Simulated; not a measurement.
A series at Ge: from `[CH3][Ge]([CH3])([CH3])[F]`, ligands are replaced one by one, each step taking up H–F and setting free CH₄; n counts the steps. PBE0-D4/def2-TZVP geometries.

CBS adds triple-zeta CCSD(T) − MP2 to the MP2 limit, frozen cores; atoms without spin–orbit coupling. Outer-core shells of Ge are correlated without core-valence functions. Scalar relativity is left out up to krypton. Spin–orbit coupling is left out.

| n | molecule | atomization energy, CCSD(T)/CBS (kJ/mol) |
| --- | --- | --- |
| 0 | `[CH3][Ge]([CH3])([CH3])[F]` | 5235.7 |
| 1 | `[CH3][Ge]([CH3])([F])[F]` | 4162.1 |
| 2 | `[CH3][Ge]([F])([F])[F]` | ? |
| 3 | `[F][Ge]([F])([F])[F]` | 1934.2 |

Q: By hand: fit a straight line y = ȳ + b (n − n̄) to the 3 given rows and predict n = 2.

A: n̄ = 1.333, ȳ = 3777.33; Σ(n − n̄)(y − ȳ) = -5144.63, Σ(n − n̄)² = 4.667, so b = -1102.34 kJ/mol a step. Prediction: 3777.33 + (-1102.34) × (0.667) = 3042.1 kJ/mol.

Q: By hand: compare with the computed value, 3068.1 kJ/mol, and give the steps along the whole series.

A: The line misses by 26.0 kJ/mol (computed minus predicted). Steps: -1073.6, -1094.0, -1133.9 kJ/mol.

The steps differ by up to 60.3 kJ/mol, small against a whole step but well beyond the method's doubt, so the ligands' effects don't simply add. The miss is 0.8 % of the series' range. The energies themselves are unsure by some kJ/mol a bond, though much of that is common to the series.

Wall times of runs on species here (5 to 14 atoms): PBE0-D4/def2-TZVP relaxation (4 runs), 5.5 to 21 s each; PBE0-D4/def2-TZVP vibrational analysis (4 runs), 7 s to 3.9 min each. They ran on 4 threads of various AMD EPYC, Arm Neoverse and Intel Xeon processors. The hosts were shared, and the program was a development build.
